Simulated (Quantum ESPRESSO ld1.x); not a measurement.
Pa76+, 15 electrons, occupied as [Ne] 3s2 3p3 (the NIST ground configuration). All-electron calculation, scalar-relativistic Kohn-Sham, PBE, spin-unpolarised, spherical densities, point nucleus. Program: ld1.x of Quantum ESPRESSO 7.5.

Normalised radial functions P(r) = r R(r), r in bohr:

r	1s	3p
0.0008427	2.6514	0.0169
0.0009426	2.8568	0.0202
0.001046	3.0589	0.0239
0.00117	3.2887	0.0286
0.001298	3.5134	0.0337
0.00144	3.7486	0.0398
0.001611	4.0133	0.0476
0.001788	4.2687	0.0562
0.001984	4.5324	0.0663
0.002219	4.8242	0.0792
0.002462	5.1004	0.0934
0.002732	5.3795	0.1099
0.003055	5.6801	0.1310
0.00339	5.9557	0.1540
0.003792	6.2443	0.1831
0.004208	6.4997	0.2147
0.004669	6.7378	0.2514
0.005222	6.9683	0.2974
0.005794	7.1515	0.3467
0.006429	7.2981	0.4033
0.007191	7.4070	0.4731
0.00798	7.4552	0.5468
0.008854	7.4456	0.6296
0.009904	7.3637	0.7293
0.01099	7.2159	0.8315
0.01229	6.9760	0.9516
0.01364	6.6771	1.0712
0.01513	6.3069	1.1966
0.01693	5.8342	1.3349
0.01878	5.3355	1.4620
0.02084	4.7914	1.5821
0.02331	4.1719	1.6956
0.02587	3.5838	1.7773
0.02893	2.9588	1.8277
0.0321	2.4058	1.8277
0.03562	1.8964	1.7706
0.03984	1.4124	1.6323
0.04421	1.0324	1.4223
0.04905	0.7231	1.1276
0.05487	0.4675	0.7146
0.06088	0.2952	0.2492
0.06755	0.1758	-0.2793
0.07556	0.0936	-0.8905
0.08384	0.0483	-1.4606
0.09377	0.0217	-2.0295
0.1041	0.0094	-2.4695
0.1155	0.0037	-2.7831
0.1291	0.0012	-2.9450
0.1433	0.0004	-2.9176
0.159	0.0001	-2.7271
0.1778	0.0000	-2.3734
0.1973	0.0000	-1.9566
0.219	0.0000	-1.5107
0.2449	0.0000	-1.0566
0.2718	0.0000	-0.7000
0.304	0.0000	-0.4088
0.3373	0.0000	-0.2252
0.3742	0.0000	-0.1120
0.4186	0.0000	-0.0465
0.4645	0.0000	-0.0181

1s: eigenvalue -120090 eV, 0 radial nodes, <r> = 0.0139 bohr, 90 % of the charge inside 0.0256 bohr. 3p: eigenvalue -10148.2 eV, 1 radial node at r = 0.0640 bohr, <r> = 0.142 bohr, 90 % of the charge inside 0.210 bohr.

Run time: the run behind this took 0.59 s of wall time on one thread (processor not recorded).
